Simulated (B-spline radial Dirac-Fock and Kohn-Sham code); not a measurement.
## Auger decay of the N3 hole in Pa

System: the free protactinium atom, configuration [Rn] 5f2 6d1 7s2.

Calculated with a radial atomic solver, using independent-particle rates on relativistic LDA orbitals of the hole state (multipoles up to L = 3, Coulomb Auger matrix elements, transition energies from Dirac-Fock). Kinetic energies are configuration averages from the vacuum level; the two-hole energies are estimated from single-hole states.

```
transition  kinetic energy (eV)  width (meV)  share (%)
   N3-N5O2                25.65         1240       12.9
   N3-N4O3                37.31          502        5.2
   N3-N5O3                77.55         1380       14.3
   N3-N4O4                137.3          175        1.8
   N3-N4O5                144.6          270        2.8
   N3-N5O4                176.8         1180       12.2
   N3-N5O5                185.0         1420       14.7
   N3-N4P3                226.2         65.0        0.7
   N3-N5P1                235.4          216        2.2
   N3-N5P2                256.9          194        2.0
   N3-N5P3                266.3          196        2.0
   N3-N6O1                304.4         83.7        0.9
   N3-N7O1                314.4          194        2.0
   N3-N7O2                379.7          159        1.6
   N3-N6O3                421.4          511        5.3
   N3-N7O3                431.5          622        6.5
   N3-N6O5                528.8         80.1        0.8
   N3-N7O5                538.9          106        1.1
   N3-O2O3                543.9         52.4        0.5
   N3-O3O3                594.0         67.4        0.7
   N3-N6P3                610.3         54.7        0.6
   N3-N7P3                620.2         67.1        0.7
   N3-O3O4                692.6         79.3        0.8
   N3-O3O5                701.4          106        1.1
```

Coster-Kronig rates are the weakest part of this model and often come out 1.5 to 2.5 times too large. The listed channels hold 94 % of the non-radiative rate. Summed by principal shells, of 9.63 eV in all: NNO 83.6 %, NNP 9.9 %, NOO 4.3 %, NNN 0.9 %, NOP 0.8 %, NNQ 0.4 %.
